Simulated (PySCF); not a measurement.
These compounds are isomers of formula C4H11NOSi3.

A. `C=C1C=CO[Si@@H]1N([SiH3])[SiH3]`
B. `[SiH3]c1ccoc1N([SiH3])[SiH3]`
C. SMILES C=C[SiH2]O[Si@@H]1C=C[SiH2]N1
D. `COC[Si]1(C#N)[SiH2]C[SiH2]1`
E. `[SiH3]N[Si@@H]1C=CC(O[SiH3])=C1`

Spectrum 1. 1H NMR (400 MHz, computed): δ 7.50 (m, 1H), 7.46 (m, 1H), 6.52 (m, 1H), 6.21 (m, 1H), 6.13 (m, 1H), 5.45 (m, 1H), 5.41 (m, 1H), 5.38 (m, 1H), 5.31 (m, 1H), 5.17 (m, 1H), 0.48 (br s, 1H). 13C{1H} NMR (computed): δ 161.0 (CH), 155.9 (CH), 144.6 (CH2), 141.6 (CH).

Spectrum 2. 1H NMR (400 MHz, computed): δ 4.85 (m, 2H), 4.81 (m, 2H), 3.61 (s, 3H), 3.57 (s, 2H), 0.69 (m, 1H), 0.66 (m, 1H). 13C{1H} NMR (computed): δ 123.6 (C), 67.6 (CH2), 65.3 (CH3), -9.6 (CH2).

Spectrum 3. 1H NMR (400 MHz, computed): δ 6.81 (d, 1H), 6.39 (m, 1H), 5.21 (m, 1H), 4.97 (s, 3H), 4.85 (s, 3H), 4.19 (d, 1H), -0.03 (br s, 1H). 13C{1H} NMR (computed): δ 176.7 (C), 154.1 (CH), 142.5 (CH), 92.9 (CH).

Spectrum 4. 1H NMR (400 MHz, computed): δ 6.82 (d, 1H), 6.10 (d, 1H), 6.10 (br s, 1H), 5.59 (br s, 1H), 5.55 (s, 1H), 4.81 (s, 6H). 13C{1H} NMR (computed): δ 159.4 (CH), 152.7 (C), 126.4 (CH2), 121.5 (CH).

Spectrum 5. 1H NMR (400 MHz, computed): δ 7.12 (m, 1H), 6.50 (m, 1H), 4.93 (s, 6H), 4.64 (s, 3H). 13C{1H} NMR (computed): δ 169.2 (C), 138.3 (CH), 126.2 (CH), 84.9 (C).

- GFN2-xTB structure
- shieldings: GIAO PBE0/pcSseg-1
- program: PySCF
- a single conformation, fast rotation and ring inversion assumed for equivalent nuclei, gas phase, no relativistic terms

δ = σ(ref) − σ, references computed at the same level: 1H and 13C vs TMS. Where no couplings were computed, multiplicities follow the n + 1 count of equivalent neighbours, and m marks all less simple cases (inequivalent or close neighbours, rings, F or P nearby). Shifts are as computed. Against solution values, carbons near 30 ppm lie about +3 ppm off and those near 130 ppm about +5 ppm. Of 1309 compounds with measured shifts, 239 miss one by over three times the rms of a fit or turn the order of signals round; such compounds aren't used in these exercises. OH and NH positions are gas-phase values without hydrogen bonding to other molecules.

**Question.** Which spectrum belongs to which compound?

**Answer.** 1–C, 2–D, 3–E, 4–A, 5–B.

- Spectrum 1 (C): 4 13C signals; δC 161.0 is an alkene CH; δC 155.9 is an alkene CH.
- Spectrum 2 (D): 4 13C signals; δC 123.6 is a nitrile carbon; δC 67.6 is an sp3 CH2 bonded to O and Si.
- Spectrum 3 (E): 4 13C signals; δC 176.7 is an alkene carbon bearing oxygen; δC 154.1 is an alkene CH.
- Spectrum 4 (A): 4 13C signals; δC 159.4 is an alkene carbon bearing oxygen; δC 152.7 is a fully substituted alkene carbon.
- Spectrum 5 (B): 4 13C signals; δC 169.2 is an aromatic carbon bearing nitrogen; δC 126.2 is an aromatic CH.

Run times: 5 timed runs behind this (PBE0/pcSseg-1 NMR shielding; inputs of 20 atoms) took 67 s to 2 min of wall time each (median 99 s), on one thread of Arm Neoverse N1 or Arm Neoverse V2. The hosts were shared with other jobs.
